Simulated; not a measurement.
# Ligand exchange: C2HCl5 + GeH2(CH3)2 → C2H2Cl4 + GeH(CH3)2Cl

Species: C2HCl5 (pentachloroethane) `ClC(Cl)C(Cl)(Cl)Cl`, singlet; GeH2(CH3)2, singlet; C2H2Cl4 (1,1,1,2-tetrachloroethane) `ClCC(Cl)(Cl)Cl`, singlet; GeH(CH3)2Cl, singlet. The partners trade Cl for H: C–Cl and Ge–H bonds give way to C–H and Ge–Cl.

Shapes, held fixed at every level: PBE0-D4/def2-TZVP. Programs: an electronic-structure code. The zero-point and thermal change to 298 K, harmonic and unscaled (PBE0-D4/def2-TZVP), is +9.8 kJ/mol.

Question: Estimate ΔH(298 K) of this reaction.

Answer: The highest level, CCSD(T)/def2-TZVPP, gives ΔH(298 K) = -166.8 kJ/mol; the levels span -198.1 to -165.5. The column of differences is taken from that level and isn't an error. No measured value is set beside it here. Relativity is left out for Ge. Outer-core shells of Ge are correlated, in sets that cover them unevenly.

```
                level                    kind  ΔH(298 K) (kJ/mol)  less CCSD(T)/def2-TZVPP
          HF/def2-SVP            Hartree–Fock              -195.4                    -28.6
        HF/def2-TZVPP            Hartree–Fock              -198.1                    -31.3
 r2SCAN-D4/def2-TZVPP                meta-GGA              -168.3                     -1.5
  BHLYP-D4/def2-TZVPP           global hybrid              -178.2                    -11.4
r2SCAN0-D4/def2-TZVPP           global hybrid              -173.4                     -6.6
   wB97M-V/def2-TZVPP  range-separated hybrid              -166.6                     +0.2
       MP2/def2-TZVPP     perturbation theory              -165.5                     +1.3
   CCSD(T)/def2-TZVPP   coupled cluster or CI              -166.8                      0.0
```

Run times: 28 timed runs behind this (inputs of 8 to 11 atoms) took 3.2 s to 4.2 min of wall time each (median 8 s), on 2 to 4 threads of various AMD EPYC and Arm Neoverse processors (where recorded), plus one NVIDIA H100 GPU for 8 of the runs. Some hosts and some GPUs were shared, so the times are rough. The program was a development build.
